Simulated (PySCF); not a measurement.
Telling isomers of C9H7OP apart by NMR

Non-relativistic, averaged over atoms made equivalent by symmetry, fast rotation or ring inversion, in vacuum, one computed conformer. Geometry: GFN2-xTB; NMR shieldings at PBE0/pcSseg-1/GIAO; PySCF 2.14.

Referencing at the same level of theory: TMS for 1H (σref 31.72), 13C (σref 186.93). Splittings of carbon signals by F and P are missing where no couplings were computed. Where no couplings were computed, multiplicities follow the n + 1 count of equivalent neighbours, and m marks all less simple cases (inequivalent or close neighbours, rings, F or P nearby). Shifts are as computed. Against solution values, carbons near 30 ppm lie about +3 ppm off and those near 130 ppm about +5 ppm. Of 1211 compounds with measured shifts, 218 miss one by over three times the rms of a fit or turn the order of signals round; such compounds aren't used in these exercises.

(1) Tabulate the signals of `C#Cc1ccc(C(C)=O)pc1`, `C=Cc1oc2ccccc2p1`, `C#Cc1cccpc1C(C)=O`, `c1ccc(-c2cocp2)cc1`, `C#Cc1ccpc(C(C)=O)c1`, `c1ccc(-c2occp2)cc1` and their relative energies.

(2) What is the quickest way to tell c1ccc(-c2cocp2)cc1 from c1ccc(-c2occp2)cc1?

(3) What is the quickest way to tell C#Cc1cccpc1C(C)=O from c1ccc(-c2occp2)cc1?

(4) What is the quickest way to tell C#Cc1ccc(C(C)=O)pc1 from C#Cc1cccpc1C(C)=O?

Results:

(1) 
```tsv
SMILES	carbon types	δC	δH	E rel. (kcal/mol)
C#Cc1ccc(C(C)=O)pc1	4×C 4×CH 1×CH3	201.4, 174.8, 173.6, 139.0, 138.9, 133.8, 92.0, 89.9, 26.6	9.62 (m, 1H), 8.33 (m, 1H), 7.95 (m, 1H), 3.12 (s, 1H), 2.65 (s, 3H)	42.4
C=Cc1oc2ccccc2p1	3×C 5×CH 1×CH2	206.3, 164.6, 147.5, 137.8, 135.1, 132.4, 127.7, 121.2, 118.6	8.39 (m, 1H), 7.93 (m, 1H), 7.77 (m, 1H), 7.57 (m, 1H), 7.30 (m, 1H), 6.53 (m, 1H), 5.64 (m, 1H)	3.7
C#Cc1cccpc1C(C)=O	4×C 4×CH 1×CH3	200.5, 175.7, 162.6, 144.3, 139.9, 134.2, 99.5, 89.2, 32.8	9.14 (m, 1H), 8.16 (m, 1H), 8.14 (m, 1H), 3.51 (s, 1H), 2.89 (s, 3H)	46.4
c1ccc(-c2cocp2)cc1	2×C 7×CH	189.5, 152.7, 150.0, 138.6, 134.6, 133.3, 131.5	8.93 (m, 1H), 8.64 (m, 1H), 8.10 (m, 2H), 7.71 (m, 2H), 7.56 (m, 1H)	4.4
C#Cc1ccpc(C(C)=O)c1	4×C 4×CH 1×CH3	201.6, 175.0, 169.6, 145.0, 144.3, 126.5, 90.8, 90.2, 26.6	9.41 (m, 1H), 8.56 (m, 1H), 8.33 (m, 1H), 3.07 (s, 1H), 2.68 (s, 3H)	41.9
c1ccc(-c2occp2)cc1	2×C 7×CH	205.5, 152.6, 139.2, 134.4, 134.1, 132.9, 128.3	8.42 (m, 2H), 8.07 (m, 1H), 7.65 (m, 2H), 7.51 (m, 1H), 7.44 (m, 1H)	0.0
```

Energies are electronic energies at PBE0/pcSseg-1 on these geometries, without zero-point or thermal terms, each for the one conformer computed, which needn't be the lowest.

(2) Both give the same number of carbon signals, with the same numbers of each carbon type, so the positions decide. The first has an aromatic CH next to the ring oxygen at 189.5 ppm, the second a substituted aromatic carbon next to the ring oxygen (C) at 205.5 ppm. In the proton spectra the most deshielded non-exchanging signals are 8.93 (m, 1H) and 8.42 (m, 2H).

(3) Count the carbon signals: 9 against 7. The first has a methyl carbon α to a carbonyl (CH3) at 32.8 ppm, the second an aromatic CH at 128.3 ppm. Their most deshielded carbons lie at 200.5 and 205.5 ppm. In the proton spectra the most deshielded non-exchanging signals are 9.14 (m, 1H) and 8.42 (m, 2H).

(4) Both give the same number of carbon signals, with the same numbers of each carbon type, so the positions decide. The first has an aromatic CH at 174.8 ppm, the second an aromatic CH at 162.6 ppm. Their most deshielded carbons lie at 201.4 and 200.5 ppm. In the proton spectra the most deshielded non-exchanging signals are 9.62 (m, 1H) and 9.14 (m, 1H).

Timing: 6 timed runs behind this (PBE0/pcSseg-1 NMR shielding; inputs of 18 atoms) took 46 s to 2.3 min of wall time each (median 56 s), on one thread of various Arm Neoverse and Intel Xeon processors (where recorded). Some hosts were shared, so the times are rough.
